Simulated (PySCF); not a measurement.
HOMO–LUMO gap of the Kohn–Sham levels of molecules with a metal or metalloid centre, at PBE and at B3LYP.

Values in eV, from PySCF. Where two bases are given, the first is that of PBE. B3LYP is a level with its own limits.

| system | basis | PBE | B3LYP | PBE − B3LYP |
|---|---|---|---|---|
| Ge(H)(Vi)2(NMe2) singlet | def2-SVP | 3.33 | 5.19 | -1.87 |
| F[Si](F)(F)[Ge]([Cl])([Cl])[Cl] singlet | def2-TZVP | 4.98 | 6.71 | -1.72 |
| Nb(Cl)5 singlet | def2-TZVP | 2.82 | 4.30 | -1.48 |
| In(F)2(Me) singlet | def2-TZVP | 4.96 | 6.75 | -1.79 |
| Sn(Cl)3(Et) singlet | def2-TZVP | 4.19 | 5.77 | -1.58 |
| CB(C)[S][Al]([CH3])[CH3] singlet | def2-SVP | 4.37 | 5.90 | -1.53 |
| [CH3][Al]([CH3])[CH2]C[SiH2]F singlet | def2-SVP | 4.30 | 5.88 | -1.59 |
| Hf(Br)4 singlet | def2-TZVP | 4.41 | 5.95 | -1.53 |
| Sn(I)4 singlet | def2-TZVP | 2.12 | 3.42 | -1.30 |
| F[SiH2]O[SiH2][O][GeH3] singlet | def2-TZVP | 6.10 | 7.98 | -1.88 |
| In(Me)2(NHMe) singlet | def2-TZVP | 3.31 | 4.76 | -1.44 |
| Mg(Me)(OMe) singlet | def2-TZVP | 3.98 | 5.68 | -1.70 |
| Ga(Me)2(OEt) singlet | def2-SVP | 4.60 | 6.26 | -1.65 |
| Zn(NH2)(SeH) singlet | def2-TZVP | 4.19 | 5.59 | -1.41 |
| Sn(All)(H)3 singlet | def2-TZVP | 4.70 | 6.18 | -1.48 |
| In(Me)(Et)(OH) singlet | def2-TZVP | 4.49 | 5.82 | -1.33 |
| In(Me)(Vi)(OMe) singlet | def2-TZVP | 3.62 | 5.28 | -1.66 |
| B(F)(H)(SiH3) singlet | def2-TZVP | 4.11 | 6.03 | -1.92 |
| Al(H)(Me)(OiPr) singlet | def2-SVP | 4.85 | 6.58 | -1.73 |
| Sn(H)3(Me) singlet | def2-TZVP | 6.67 | 8.08 | -1.41 |
| Te(Et)(SeH) singlet | def2-TZVP | 2.62 | 4.02 | -1.40 |
| [CH3][Ge]([CH3])([CH3])/[CH]=C/B(O)O singlet | def2-SVP | 4.82 | 6.48 | -1.67 |
| Sn(H)2(Me)(NMe2) singlet | def2-TZVP | 4.07 | 5.72 | -1.66 |
| B(CCH)(OH)(OMe) singlet | def2-TZVP | 5.48 | 7.24 | -1.76 |

The mean difference from B3LYP is -1.60 eV (median -1.62) and the mean absolute one 1.60 eV (median 1.62); PBE lies above in 0 and below in 24 of 24 cases. It is closest for Sn(I)4 singlet (-1.30), In(Me)(Et)(OH) singlet (-1.33), Te(Et)(SeH) singlet (-1.40) and furthest off for B(F)(H)(SiH3) singlet (-1.92), F[SiH2]O[SiH2][O][GeH3] singlet (-1.88), Ge(H)(Vi)2(NMe2) singlet (-1.87).
